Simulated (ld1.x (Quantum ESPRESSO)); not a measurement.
PBE RRKJ dataset for Ti, scalar-relativistic all-electron reference.

ld1.x (Quantum ESPRESSO) 7.5 was run on this input:

```
&input
   title='Ti', zed=22., rel=1, dft='PBE', iswitch=3,
   config='[Ar] 3d2 4s1.5 4p0',
   nld=3, rlderiv=1.70, eminld=-5.0, emaxld=5.0, deld=0.02
 /
 &inputp
   pseudotype=2, tm=.false., lloc=0,
   nlcc=.true., new_core_ps=.true., rcore=0.80,
   file_pseudopw='Ti.UPF', file_wfcaegen='ae.wfc', file_wfcncgen='nc.wfc', file_beta='beta', file_chi='chi'
 /
3
3P  2  1   6.00   0.00  1.55  1.55  0.0
3D  3  2   2.00   0.00  1.10  1.10  0.0
4S  1  0   1.50   0.00  1.25  1.25  0.0
 &test
   configts(1)='3p6 3d2 4s1.5 4p0'
 /
```

Command:

```bash
ld1.x < Ti.in > Ti.out
```

The program printed (shortened: banner, matrices, multipoles, cross overlaps and the repeated all-electron block are left out):

```
[... start of the log left out ...]
     Eh   =     708.211541 Ry,     354.105771 Ha,    9635.708894 eV
     Exc  =     -83.686669 Ry,     -41.843334 Ha,   -1138.615130 eV

     normalization and overlap integrals

     s(1S/1S) =  1.000000  <r> =   0.0696  <r2> =    0.0065  r(max) =   0.0455
     s(2S/2S) =  1.000000  <r> =   0.3249  <r2> =    0.1249  r(max) =   0.2682
     s(2P/2P) =  1.000000  <r> =   0.2899  <r2> =    0.1037  r(max) =   0.2196
     s(3S/3S) =  1.000000  <r> =   1.0072  <r2> =    1.1704  r(max) =   0.8685
     s(3P/3P) =  1.000000  <r> =   1.0861  <r2> =    1.3906  r(max) =   0.9016
     s(3D/3D) =  1.000000  <r> =   1.5665  <r2> =    3.2804  r(max) =   0.9841
     s(4S/4S) =  1.000000  <r> =   3.3372  <r2> =   12.7415  r(max) =   2.8475
     s(4P/4P) =  1.000000  <r> =   4.2900  <r2> =   21.2439  r(max) =   3.5660

     ------------------------ End of All-electron run ------------------------

     --------------------- Generating NC pseudopotential ---------------------

      Generating local pot.: lloc=0, matching radius rcloc =   1.2500

      Computing core charge for nlcc:

       r > 0.81 : true rho core
      Core charge pseudized with two Bessel functions
      Integrated core pseudo-charge :   3.00

      Wfc   3P  rcut= 1.543  Estimated cut-off energy=       76.02 Ry
      This function has    0 nodes for 0 < r <    1.543
           1        1178        1177   100.37945417669140

 %%%%%%%%%%%%%%%%%%%%%%%%%%%%%%%%%%%%%%%%%%%%%%%%%%%%%%%%%%%%%%%%%%%%%%%%%%%%%%
     Error in routine compute_chi (1):
     n is too large
 %%%%%%%%%%%%%%%%%%%%%%%%%%%%%%%%%%%%%%%%%%%%%%%%%%%%%%%%%%%%%%%%%%%%%%%%%%%%%%

     stopping ...
```

The run stopped because near the origin the numerical χ = (ε − T − V_loc)φ did not join its small-r series within 0.05 bohr.

The run took about 0.42 s on one core of a shared server CPU.
